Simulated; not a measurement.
Reaction (redistribution): `C=[C](S)[AlH][OH]` + `F[SiH2]F` → `C=[C]([AlH2])S` + `O[SiH](F)F`

Isolated molecules relaxed with PBE0-D4/def2-TZVP; ΔE leaves out vibrations. CCSD(T)/CBS is the MP2 limit (def2-TZVPP, def2-QZVPP) plus CCSD(T) − MP2 in def2-TZVPP, frozen cores. This one scheme is used for every species. Functionals use def2-TZVPP. One conformer a species, not always the lowest.

```csv
level,ΔE (kJ/mol)
r2SCAN0,14.9
CCSD/def2-SVP,24.4
```

Question: What does CCSD(T)/CBS give? (Estimate.)

Answer: the program gave: +18.4 kJ/mol. The listed levels differ from it by -3.5, 6.0 kJ/mol.

Largest T1 diagnostic among the species: 0.013.

From r2SCAN to r2SCAN0 (25 % exact exchange), in def2-TZVPP and without D4, ΔE moves by −3.3 kJ/mol. Leaving LDA and LC-ωPBE aside and taking each functional with its dispersion term where it has one, the values, not all of them listed here, spread over 17.3 kJ/mol, from B97M-V to BLYP-D4. LDA lies −6.7 kJ/mol from PBE without D4.

CCSD(T)/CBS has its own doubt, a few kJ/mol and more with outer-core shells, so smaller differences from it don't rank the levels.

Wall-clock times of runs on species here (5 to 10 atoms): BLYP-D4/def2-TZVPP single point (4 runs), 0.45 to 2.2 s each; PBE0-D4/def2-TZVP vibrational analysis (4 runs), 4.1 s to 2.4 min each. They ran on 2 to 4 threads of Arm Neoverse V2 or Intel Xeon at 2.8 GHz (where recorded). Some hosts were shared, so the times are rough. The program was a development build.
